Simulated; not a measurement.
Reaction (isomerisation): `F[C@@H]1C[Si@@H](F)O1` → `F[C@@H]1CO[Si@H]1F`

Program: an electronic-structure code. Geometries: PBE0-D4/def2-TZVP. ΔE: electronic, gas phase. CCSD(T)/CBS adds triple-zeta CCSD(T) − MP2 to the extrapolated MP2 energy (def2 sets, frozen cores). DFT in def2-TZVPP. B3LYP here is the variant with VWN-RPA as its local correlation; programs differ in this.

(1) Is it downhill or uphill in electronic energy at CCSD(T)/CBS, and by how much? (Estimate.)

(2) What do these levels give: r2SCAN-D4, r2SCAN, B3LYP, CCSD(T)/def2-TZVPP, HF/def2-QZVPP, CCSD/CBS(def2)? (Estimate.)

Largest T1 diagnostic among the species: 0.012.

Answers

(1) The program gave: Uphill: ΔE = +0.70 eV.

(2) The calculation gave: r2SCAN-D4 0.74, r2SCAN 0.74, B3LYP 0.65, CCSD(T)/def2-TZVPP 0.71, HF/def2-QZVPP 0.70, CCSD/CBS(def2) 0.70 eV.

From PBE to PBE0 (25 % exact exchange), in def2-TZVPP and without D4, ΔE moves by +0.03 eV.

Wall times of runs on species here: CCSD(T)/def2-TZVPP single point (2 runs), 1.8 to 3.4 min each. They ran on 4 threads of Arm Neoverse V1 or Intel Xeon Platinum 8488C. Shared hosts; development build.
